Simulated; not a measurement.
Results of a calculation; reference values are marked as such.
Trend from Hf+ to Rn+: ionisation energy by Delta-SCF between NIST ground configurations, and size. Code: a radial shooting solver on a logarithmic mesh with Libxc functionals. Model: scalar-relativistic Kohn-Sham, PBE, spin-polarised, spherical densities, point nucleus; open shells are filled with parallel spins first (spin-orbit coupling, left out, can overturn this in heavy ions).

| species | configuration | configuration of the ion | IE (eV) | NIST (eV) | kind | outermost | <r> outermost (bohr) | r at 0.001 e/bohr^3 (bohr) |
|---|---|---|---|---|---|---|---|---|
| Hf+ | [Xe] 4f14 5d1 6s2 | [Xe] 4f14 5d2 | 15.078 | 14.61 | theory | 6s | 3.14 | 4.58 |
| Ta+ | [Xe] 4f14 5d3 6s1 | [Xe] 4f14 5d3 | 15.691 | 16.2 | semi-emp. | 6s | 3.01 | 4.33 |
| W+ | [Xe] 4f14 5d4 6s1 | [Xe] 4f14 5d4 | 16.490 | 16.4 | semi-emp. | 6s | 2.90 | 4.26 |
| Re+ | [Xe] 4f14 5d5 6s1 | [Xe] 4f14 5d5 | 17.207 | 16.6 | semi-emp. | 6s | 2.80 | 4.18 |
| Os+ | [Xe] 4f14 5d6 6s1 | [Xe] 4f14 5d6 | 17.718 | 17 | semi-emp. | 6s | 2.73 | 4.13 |
| Ir+ | [Xe] 4f14 5d7 6s1 | [Xe] 4f14 5d7 | 18.145 | 17.0 | semi-emp. | 6s | 2.66 | 4.07 |
| Pt+ | [Xe] 4f14 5d9 | [Xe] 4f14 5d8 | 19.442 | 18.6 | exp. | 5d | 1.65 | 3.85 |
| Au+ | [Xe] 4f14 5d10 | [Xe] 4f14 5d9 | 21.040 | 20.20 | exp. | 5d | 1.58 | 3.78 |
| Hg+ | [Xe] 4f14 5d10 6s1 | [Xe] 4f14 5d10 | 19.182 | 18.757 | exp. | 6s | 2.51 | 3.89 |
| Tl+ | [Hg] | [Xe] 4f14 5d10 6s1 | 20.551 | 20.428 | exp. | 6s | 2.39 | 3.95 |
| Pb+ | [Hg] 6p1 | [Hg] | 13.633 | 15.032 | exp. | 6p | 3.00 | 4.22 |
| Bi+ | [Hg] 6p2 | [Hg] 6p1 | 15.760 | 16.703 | exp. | 6p | 2.78 | 4.32 |
| Po+ | [Hg] 6p3 | [Hg] 6p2 | 17.759 | 19 | semi-emp. | 6p | 2.60 | 4.33 |
| At+ | [Hg] 6p4 | [Hg] 6p3 | 17.610 | 17.88 | semi-emp. | 6p | 2.49 | 4.32 |
| Rn+ | [Hg] 6p5 | [Hg] 6p4 | 19.790 | 19.0 | theory | 6p | 2.35 | 4.27 |

Reference values: NIST Atomic Spectra Database (exp. = measured, semi-emp. = semi-empirical, theory = theoretical value adopted there). Open shells are spherical and high-spin; term and fine-structure splittings are not resolved. Spin-orbit splitting is averaged out at the scalar-relativistic level.

Run times: 30 timed runs behind this needed 0.28 to 0.32 s of wall time each (median 0.3 s), on one thread (processor not recorded).
